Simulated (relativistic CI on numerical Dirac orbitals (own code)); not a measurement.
Forbidden lines of Sg⁴²⁺

These numbers are calculated, not measured: Dirac-Coulomb-Breit CI, separate exchange-only KLI orbitals for each configuration, a model potential for QED, unscaled Slater integrals (own radial code, finite nucleus).

CI space (outside the closed core [Kr] 4d10): 4f¹⁴5s²5p², 4f¹⁴5s5p³, 4f¹⁴5s²5p5d, 4f¹⁴5p⁴, 4f¹⁴5s²5d², 4f¹⁴5s²5p5f, 4f¹⁴5s5p²5d, 4f¹⁴5s²5p5g, 4f¹⁴5s²5f², 4f¹⁴5s5p²5f, 4f¹⁴5p²5d², 4f¹²5s²5p⁴, 4f¹⁴5s²5d5f, 4f¹⁴5s5p²5g, 4f¹⁴5p³5d, 4f¹⁴5s5p5d², 4f¹³5s²5p³, 4f¹⁴5s²5p6s, 4f¹⁴5s²5g², 4f¹³5s5p⁴, 4f¹⁴5s²5d6s, 4f¹⁴5p²5f², 4f¹⁴5s²5p6p, 4f¹⁴5s²5d5g, 4f¹⁴5p³5f, 4f¹⁴5s5p5d5f, 4f¹⁴5s²5f6s, 4f¹⁴5p³6s, 4f¹³5s5p³5d, 4f¹⁴5s5p5d6s, 4f¹³5s²5p5d², 4f¹⁴5s5p²6s, 4f¹³5s²5p²5d, 4f¹⁴5s²5p6d, 4f¹⁴5p²5g², 4f¹⁴5s²5f5g. Levels of other configurations are missing.

```
λ vac (nm)                    Lower                    Upper  Type   A (s⁻¹)  log gf
    2.0496       4f¹⁴5s²5p² ³P1 [2]     4f¹³5s²5p³ ⁵F1 [150]    E2  9.20e+07   -4.76
    2.1013       4f¹⁴5s²5p² ³P1 [2]     4f¹³5s²5p³ ³D3 [143]    E2  2.62e+07   -4.91
    2.1108       4f¹⁴5s²5p² ¹D2 [3]     4f¹³5s²5p³ ³G4 [145]    E2  1.63e+07   -5.01
    2.1232       4f¹⁴5s²5p² ³P1 [2]     4f¹³5s²5p³ ¹D2 [133]    E2  8.95e+07   -4.52
    2.1261       4f¹⁴5s²5p² ³P1 [2]     4f¹³5s²5p³ ¹P1 [131]    E2  1.19e+08   -4.62
    2.1353     4f¹⁴5s²5p5d ³F°2 [6]  4f¹³5s²5p²5d ³P°0 [313]    E2  4.01e+08   -4.56
    2.1355       4f¹⁴5s²5p² ¹D2 [3]     4f¹³5s²5p³ ¹D2 [133]    E2  2.17e+08   -4.13
    2.1362       4f¹⁴5s²5p² ¹D2 [3]     4f¹³5s²5p³ ¹F3 [132]    E2  3.63e+08   -3.76
    2.1383       4f¹⁴5s²5p² ¹D2 [3]     4f¹³5s²5p³ ¹P1 [131]    E2  9.70e+07   -4.70
    2.1400       4f¹⁴5s²5p² ¹D2 [3]     4f¹³5s²5p³ ³F4 [129]    E2  3.93e+08   -3.61
    2.1401       4f¹⁴5s²5p² ³P1 [2]     4f¹³5s²5p³ ³F3 [124]    E2  3.64e+08   -3.76
    2.1492       4f¹⁴5s²5p² ³P0 [1]      4f¹³5s²5p³ ³D2 [36]    E2  4.33e+08   -3.82
    2.9514       4f¹⁴5s²5p² ¹D2 [3]      4f¹³5s²5p³ ³G4 [44]    E2  1.44e+07   -4.77
    6.3741       4f¹⁴5s²5p² ³P1 [2]      4f¹⁴5s²5p² ¹S0 [11]    M1  5.78e+07   -4.45
    6.4717      4f¹³5s²5p³ ³F4 [38]     4f¹³5s²5p³ ³G4 [145]    M1  1.52e+07   -4.07
    6.4857       4f¹⁴5s²5p² ¹D2 [3]      4f¹⁴5s²5p² ¹S0 [11]    E2  2.75e+07   -4.76
    6.6084      4f¹³5s²5p³ ³G5 [35]     4f¹³5s²5p³ ³H6 [130]    M1  8.73e+06   -4.13
    6.6084      4f¹³5s²5p³ ³G5 [35]     4f¹³5s²5p³ ³H6 [130]    E2  1.04e+07   -4.05
    6.6308       4f¹⁴5s²5p² ³P1 [2]       4f¹⁴5s²5p² ³P2 [8]    E2  7.42e+06   -4.61
    6.6308       4f¹⁴5s²5p² ³P1 [2]       4f¹⁴5s²5p² ³P2 [8]    M1  2.63e+07   -4.06
    6.7284       4f¹⁴5s²5p² ³P0 [1]       4f¹⁴5s²5p² ¹D2 [3]    E2  9.21e+06   -4.51
    6.7517       4f¹⁴5s²5p² ¹D2 [3]       4f¹⁴5s²5p² ³P2 [8]    E2  1.65e+07   -4.25
    6.7517       4f¹⁴5s²5p² ¹D2 [3]       4f¹⁴5s²5p² ³P2 [8]    M1  2.60e+07   -4.05
    6.7616      4f¹³5s²5p³ ³D2 [36]     4f¹³5s²5p³ ³F3 [124]    M1  3.03e+07   -3.84
    6.7869      4f¹³5s²5p³ ³G5 [35]     4f¹³5s²5p³ ⁵F5 [120]    M1  3.55e+07   -3.57
    6.8530       4f¹⁴5s²5p² ³P0 [1]       4f¹⁴5s²5p² ³P1 [2]    M1  3.33e+07   -4.15
    6.9369      4f¹³5s²5p³ ³F4 [38]     4f¹³5s²5p³ ⁵F5 [120]    M1  1.52e+07   -3.92
    6.9961     4f¹⁴5s²5p5d ³P°2 [9]    4f¹⁴5s²5p5d ³F°4 [26]    E2  5.75e+06   -4.42
    7.0157    4f¹⁴5s²5p5d ³F°3 [10]    4f¹⁴5s²5p5d ³F°4 [26]    M1  2.55e+07   -3.77
    7.1768  4f¹³5s²5p²5d ³H°6 [135]  4f¹³5s²5p²5d ⁵H°7 [372]    M1  2.83e+07   -3.48
```

Terms are leading LS components. Brackets give the number of a level in order of energy, since labels repeat. The list gives strong lines, with weight on those to low levels, among the lowest 400 of 3099 levels, so that lines to higher ones, which can be the strongest, are missing. Levels whose partners in the same complex of configurations lie outside the list can be far off, and so can their lines. Rates are taken at the computed energies, electric ones in the length gauge.

At this charge energies of transitions that change n are usually good to better than 1 %, and those within a shell (Δn = 0) to a few per cent.

LS names give the leading component of a level, which can be under half, so a name can repeat, a term be missing and a line seem to break the LS rules.

Time and hardware: the run behind this took 4.9 s of wall time on one thread (processor not recorded).
